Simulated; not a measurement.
Results of a calculation; reference values are marked as such.
All-electron atom: At2+ in [Hg] 6p2 7d1 (not the ground configuration).

Level of theory: scalar-relativistic Kohn-Sham, BLYP, spin-polarised, spherical densities, finite nucleus; open shells are filled with parallel spins first (spin-orbit coupling, left out, can overturn this in heavy ions); Fermi nuclear charge, rms radius 5.5391 fm (a radial shooting solver on a logarithmic mesh with Libxc functionals).

Energy parts (eV):
total: -622033.23
kinetic: 710155.28
electron-nucleus: -1556070.92
Hartree: 235074.94
exchange-correlation: -11192.53

Orbitals (lengths in bohr, moments of r in powers of bohr; <r^-3> diverges for s and p1/2):
orbital  occ.  eigenvalue (eV)   <1/r>      <r^2>      <r>  <r^-3>
1s up       1        -95891.67   107.2  0.0003253  0.01529       -
1s down     1        -95891.62   107.2  0.0003253  0.01529       -
2s up       1        -17407.23   25.21   0.004911  0.06431       -
2s down     1        -17407.21   25.21   0.004911  0.06431       -
2p up       3        -14815.79   21.86   0.004236  0.05882   34180
2p down     3        -14815.75   21.86   0.004236  0.05882   34180
3s up       1        -4266.512   9.337    0.03151   0.1659       -
3s down     1        -4266.480   9.337    0.03151   0.1659       -
3p up       3        -3530.927   8.373    0.03293   0.1685    8039
3p down     3        -3530.892   8.373    0.03293   0.1685    8039
3d up       5        -2813.108   7.834    0.02731   0.1528   952.8
3d down     5        -2813.075   7.834    0.02731   0.1528   952.8
4s up       1        -1024.135   4.040     0.1489   0.3633       -
4s down     1        -1024.081   4.040     0.1489   0.3633       -
4p up       3        -783.1217   3.612     0.1714   0.3884    2019
4p down     3        -783.0645   3.612     0.1713   0.3884    2019
4d up       5        -514.2581   3.255     0.1904   0.4064   213.7
4d down     5        -514.1942   3.255     0.1903   0.4064   213.7
4f up       7        -220.1001   2.883     0.2071   0.4177   45.00
4f down     7        -220.0290   2.883     0.2070   0.4177   45.01
5s up       1        -211.9017   1.743     0.6953   0.7883       -
5s down     1        -211.7448   1.743     0.6952   0.7883       -
5p up       3        -142.2835   1.500     0.8999   0.8944   410.6
5p down     3        -142.1241   1.501     0.8984   0.8938   410.8
5d up       5         -64.9396   1.174      1.430    1.117   31.14
5d down     5         -64.6166   1.179      1.414    1.112   31.40
6s up       1         -43.3377  0.6941      3.845    1.857       -
6s down     1         -42.0096  0.6999      3.822    1.849       -
6p up       2         -28.5616  0.5611      5.695    2.259   57.01
6p down     0         -27.1200  0.5572      5.857    2.285   56.53
7d up       1          -6.7491  0.1779      54.90    7.064  0.7474

The highest occupied level is 7d up at -6.749 eV. The configuration is held as typed, so some empty levels lie below it. The spin density at the nucleus is -13.45 e/bohr^3 (1s -1.19, 2s 0.35, 3s 0.42, 4s 0.26, 5s 0.72, 6s -14.01).

Time and hardware: the calculation behind this took 0.44 s of wall time on one thread (processor not recorded).
